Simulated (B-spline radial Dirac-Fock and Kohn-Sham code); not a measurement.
## Scattering functions of U

System: the U atom, configuration 1s2 2s2 2p6 3s2 3p6 3d10 4s2 4p6 4d10 4f14 5s2 5p6 5d10 5f3 6s2 6p6 6d2 7s1 (an excited configuration).

The run's input, task.json:

```json
{"items": [{
  "Z": 92,
  "q": 0,
  "cfg": [[1, 0, 2], [2, 0, 2], [2, 1, 6], [3, 0, 2], [3, 1, 6], [3, 2, 10], [4, 0, 2], [4, 1, 6], [4, 2, 10], [4, 3, 14], [5, 0, 2], [5, 1, 6], [5, 2, 10], [5, 3, 3], [6, 0, 2], [6, 1, 6], [6, 2, 2], [7, 0, 1]],
  "A": 238,
  "rrms": 5.8571,
  "do": ["scatter"],
  "s": [0.0, 0.05, 0.1, 0.15, 0.2, 0.25, 0.3, 0.35, 0.4, 0.45, 0.5, 0.6, 0.7, 0.8, 0.9, 1.0, 1.1, 1.2, 1.4, 1.6, 1.8, 2.0, 2.5, 3.0, 3.5, 4.0, 5.0, 6.0],
  "pz": [0, 0.1, 0.2, 0.3, 0.4, 0.5, 0.6, 0.8, 1.0, 1.2, 1.4, 1.6, 1.8, 2.0, 2.5, 3.0, 4.0, 5.0, 7.0, 10.0, 15.0, 20.0, 30.0, 40.0, 60.0, 100.0],
  "hv_scatter": [5000, 17479.3, 20000, 30000, 50000, 100000, 200000, 500000]
}]}
```

Command: `python xray_run.py task.json out`

Method: relativistic Hartree-Fock (Dirac-Fock) wave functions, averaged over the configuration. Computed with a radial B-spline solver. f₀ is the Fourier transform of the spherical electron density, S the Waller-Hartree incoherent function, and s = sin θ/λ.

```csv
s (Å⁻¹),f₀,S
0,92.000,0.000
0.05,90.222,2.214
0.1,86.218,5.810
0.15,81.644,9.173
0.2,77.057,12.330
0.25,72.648,15.271
0.3,68.543,18.058
0.35,64.796,20.667
0.4,61.392,23.052
0.45,58.285,25.225
0.5,55.422,27.245
0.6,50.282,31.026
0.7,45.788,34.574
0.8,41.866,37.880
0.9,38.448,40.933
1,35.452,43.715
1.1,32.790,46.210
1.2,30.388,48.427
1.4,26.191,52.197
1.6,22.695,55.417
1.8,19.880,58.323
2,17.708,61.005
2.5,14.338,66.873
3,12.293,71.475
3.5,10.493,74.872
4,8.819,77.406
5,6.374,81.020
6,5.134,83.531
```

f₀ starts at the number of electrons, 92, and has fallen to half at s ≈ 0.70 Å⁻¹. The sum of ⟨r²⟩ over the electrons is 105.6 bohr². It fixes the forward electron scattering factor, f_e(0) = (a₀/3)Σ⟨r²⟩ = 18.624 Å.
